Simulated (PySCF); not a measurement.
**HfCpCl3: computed shieldings and shifts**

HfCpCl3, C5H5Cl3Hf, point group C1.

Bonds: Hf1-C2 2.488 Å, Hf1-C3 2.498 Å, Hf1-C4 2.497 Å, Hf1-C5 2.499 Å, Hf1-C6 2.496 Å, Hf1-Cl12 2.356 Å, Hf1-Cl13 2.355 Å, Hf1-Cl14 2.354 Å, C2-C3 1.418 Å, C2-C6 1.419 Å, C3-C4 1.415 Å, C4-C5 1.419 Å, C5-C6 1.415 Å. C2 carries H7; C3 carries H8; C4 carries H9; C5 carries H10; C6 carries H11.

GIAO calculations in PySCF on the PBE0-D3(BJ)/def2-SVP structure: isolated species, scalar relativity only through the core potential, equivalent atoms averaged; basis pcSseg-1 (def2-TZVP on Hf).

**Question.** Give the isotropic shieldings (ppm) with PBE0, wB97X-D.

**Answer.** 
```csv
atoms,environment,PBE0,wB97X-D
Cl12/Cl13/Cl14,chlorine bonded to Hf,566,592
C2/C3/C4/C5/C6,"carbon bonded to 2 C, Hf, H",63.9,63.2
H7/H8/H9/H10/H11,"hydrogen on a carbon bonded to 2 C, Hf",24.56,24.66
HOMO–LUMO gap (eV),–,6.31,9.80
```

**Question.** And the chemical shifts, against references computed in the same way?

**Answer.** 
```
           atoms  nucleus, reference   PBE0  wB97X-D
  Cl12/Cl13/Cl14           ³⁵Cl, HCl    378      348
  C2/C3/C4/C5/C6            ¹³C, TMS  120.5    121.3
H7/H8/H9/H10/H11             ¹H, TMS   6.71     6.72
```

**Question.** Which part of the shielding of Cl12/Cl13/Cl14 depends on the functional?

**Answer.** Diamagnetic: PBE0 1149, wB97X-D 1149 ppm; paramagnetic: PBE0 -583, wB97X-D -558 ppm. The diamagnetic part, set mainly by inner electrons, hardly moves; the paramagnetic part goes with low-lying magnetically allowed excitations and carries the spread.

Hf is described by an effective core potential, so it has no shielding of its own here; spin–orbit effects on the atoms bonded to it, which can be large, are absent, and the values of these neighbours are rough.

Wall-clock times with 14 atoms in the input: wB97X-D/pcSseg-1 Hf:def2-TZVP NMR shielding, 2.3 min; PBE0/pcSseg-1 Hf:def2-TZVP NMR shielding, 2.3 min. They ran on one thread of Intel Xeon at 2.5 GHz. The times give a sense of scale, and aren't a controlled comparison. The hosts were shared with other jobs.
